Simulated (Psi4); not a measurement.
CAuClO, charge -1, doublet, geometry from GFN2-xTB (such geometries of metal compounds can be far from the true shape) (the multiplicity is a formal guess) (core potentials on Au) (a gas-phase anion, which may not be bound at this level).

Psi4 was given this input:
```
memory 2 GB

molecule mol {
-1 2
  Au    0.001880   -0.017100    0.017468
  Cl   -0.206774    1.681418   -1.518866
  O     0.289952   -2.337265    2.088442
  C     0.174507   -1.422516    1.288871
}

set basis def2-svp
set reference uks

energy('b3lyp')
print_variables()
```

### Question
Predict the <S^2> from Psi4 with B3LYP/def2-SVP.

### Answer
0.753

### Question
Compute the nuclear repulsion energy from the geometry, with the charge of Au reduced by the electrons that its def2 core potential replaces.

### Answer
178.7035 Eh

A gas-phase anion may not be bound at this level; its <S^2> then depends on the basis. The nuclear repulsion energy depends on neither the functional nor the SCF state.

The <S^2> belongs to the state on which the SCF converged, which isn't shown to be the lowest.
